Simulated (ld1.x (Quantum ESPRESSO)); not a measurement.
# Ra: excitation energies, all-electron against TM

```json
{"Element": "Ra", "Generator": "ld1.x (Quantum ESPRESSO) 7.5", "Type": "norm-conserving Troullier–Martins (Kleinman–Bylander form)", "Functional": "PBE", "Relativity": "fully relativistic", "Frozen core": "[Xe] 4f14 5d10", "Valence charge": "10", "Reference configuration": "6s2 6p6 6d0 7s2 7p0", "Partial waves": "6s (bound): rc 1.85 bohr; 6p (bound): rc 3.20 bohr; 6d (bound, empty): rc 0.95 bohr", "Local potential": "all-electron potential smoothed inside 2.60 bohr (lloc = -1)", "Core correction": "a·sin(br)/r model core inside 0.50 bohr"}
```

Open shells are filled in proportion to 2j + 1 (rel_dist='average').

Occupied shells without a wave of their own: 7s. They enter only through the test configuration that unscreens the potential, and ld1.x also counts them in the model core charge.

Energies are relative to the spin-unpolarised reference configuration 6s2 6p6 6d0 7s2 7p0; without spin polarisation the order of configurations can differ from experiment. Not all tests gave a result: 2 of 7 tests not solved or not reliable. Left out of the table: 6s2 6p6 6d1 7s0 7p0 (solver errors, printed error -3.2 eV); 6s2 6p6 6d0.5 7s1.5 7p0 (solver errors, printed error -563 meV).

ld1.x takes every shell without a wave as core, so the model core holds the 7s electrons as well and exchange and correlation see them twice. This cancels in the reference configuration, but the file is broken for other ones, and its errors say nothing about a proper core correction.

```tsv
valence configuration	charge	ΔE all-electron (eV)	error AE − PS (meV)
6s2 6p6 6d0 7s1 7p0	+1	5.442	-23
6s2 6p6 6d0 7s0 7p0	+2	15.573	-240
6s2 6p6 6d0 7s1.5 7p0	+0.5	2.168	+13
6s2 6p6 6d0 7s0 7p2	0	4.724	+126
6s2 6p6 6d0 7s0 7p1	+1	8.439	+156
```

Levels in the configuration 6s2 6p6 6d0 7s0 7p2:

```json
{"level": "6s j=1/2", "all-electron (eV)": "-37.316", "pseudo (eV)": "-36.912"}
{"level": "6p j=1/2", "all-electron (eV)": "-23.244", "pseudo (eV)": "-22.865"}
{"level": "6p j=3/2", "all-electron (eV)": "-17.536", "pseudo (eV)": "-17.195"}
{"level": "7p j=1/2", "all-electron (eV)": "-2.402", "pseudo (eV)": "-2.292"}
{"level": "7p j=3/2", "all-electron (eV)": "-1.955", "pseudo (eV)": "-1.805"}
```

Note: ghost states, extra bound levels that the all-electron valence spectrum of the same l lacks: d5/2 at -43.7 eV, d3/2 at -43.7 eV. A true bound ghost makes a file unfit for plane-wave use. The 6d radius (0.95 bohr) lies inside the outermost node of the all-electron wave (1.22 bohr), which a nodeless pseudo-wave cannot match soundly.

Time and hardware: the calculation behind this took 3 s of wall time on one thread (processor not recorded).
